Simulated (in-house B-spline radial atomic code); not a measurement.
## Binding energies in Ra⁶⁰⁺

NIST's tabulated ground configuration is [Ar] 3d10; each binding energy is the energy of the ion with one electron taken from that subshell, relaxed, less that of the parent. Method: Dirac-Hartree-Fock, average of configuration, Fermi nucleus of rms radius 5.7211 fm. Calculated with a radial B-spline atomic code at the basis-set limit. Energies include first-order Breit, QED and recoil terms.

```tsv
subshell	X-ray name	binding energy (eV)	-ε (eV)	relaxation (eV)
2s	L1	22898.3	23004.6	19.9
2p1/2	L2	22166	22276.2	24.5
2p3/2	L3	19106.9	19178.1	20.1
3s	M1	8264.4	8287.7	3.0
3p1/2	M2	7945.4	7968.6	3.8
3p3/2	M3	7206	7220.3	2.8
3d3/2	M4	6718.2	6730.9	4.3
3d5/2	M5	6564.5	6574.5	3.8
```

Relaxation = -ε minus the binding energy without Breit, QED and recoil terms.

Emission lines follow as differences of binding energies, with λ = 12398.42 eV·Å / E:

```json
{"line": "L3-M5", "holes": "2p3/2 → 3d5/2", "energy (eV)": "12542.4", "wavelength (Å)": "0.98852"}
{"line": "L2-M4", "holes": "2p1/2 → 3d3/2", "energy (eV)": "15447.8", "wavelength (Å)": "0.8026"}
{"line": "L1-M3", "holes": "2s → 3p3/2", "energy (eV)": "15692.3", "wavelength (Å)": "0.7901"}
{"line": "L3-M1", "holes": "2p3/2 → 3s", "energy (eV)": "10842.5", "wavelength (Å)": "1.1435"}
```

(1) What does it cost to remove both a 2s and a 3p1/2 electron?

(2) What does it cost to remove both a 2p3/2 and a 3p1/2 electron?

Answers

(1) 31046 eV, which is 202.1 eV more than the two single binding energies together.

(2) 27256 eV, which is 203.5 eV more than the two single binding energies together.

Timing: 15 timed runs behind this took 0.27 to 0.55 s of wall time each (median 0.32 s), on one thread (processor not recorded).
